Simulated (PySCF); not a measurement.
These are calculated values, ωB97X-D3(BJ)/def2-TZVP in PySCF (grid level 2) at geometries from PBE0-D3(BJ)/def2-SVP. Enthalpies at 298.15 K use unscaled PBE0-D3(BJ)/def2-SVP harmonic frequencies.

Rank by proton affinities (298 K, kJ/mol) at the best site tried, lowest first.
A. dimethylphosphine, `CPC` (C2H7P)
B. thietane, `C1CSC1` (C3H6S)
C. cyclopropanecarboxylic acid, `O=C(O)C1CC1` (C4H6O2)
D. `F/C=C\F` (C2H2F2)
E. 2-fluoropyridine, `Fc1ccccn1` (C5H4FN)
F. tetrahydrothiophene, `C1CCSC1` (C4H8S)

D (673), C (836), B (846), F (865), E (898), A (931).

Sites or products: 2-fluoropyridine: `Fc1cccc[nH+]1`; thietane: `C1C[SH+]C1`; dimethylphosphine: `C[PH2+]C`; `F/C=C\F` (C2H2F2): `FCC=[F+]`; tetrahydrothiophene: `C1CC[SH+]C1`; cyclopropanecarboxylic acid: `OC(=[OH+])C1CC1`.

Others at the same level:
| molecule | proton affinities (298 K, kJ/mol) at the best site tried |
| --- | --- |
| formaldehyde, `C=O` (CH2O) | 720 |
| `O=S(=O)(O)O` (H2O4S) | 724 |
| `CC1=CCC1` (C5H8) | 836 |
| trimethylphosphine oxide, `CP(C)(C)=O` (C3H9OP) | 938 |

Time and hardware: 10 timed runs behind this (inputs of 4 to 14 atoms) took 17 s to 17 min of wall time each (median 9.2 min), on one thread of various AMD EPYC, Arm Neoverse and Intel Xeon processors. The hosts were shared with other jobs.
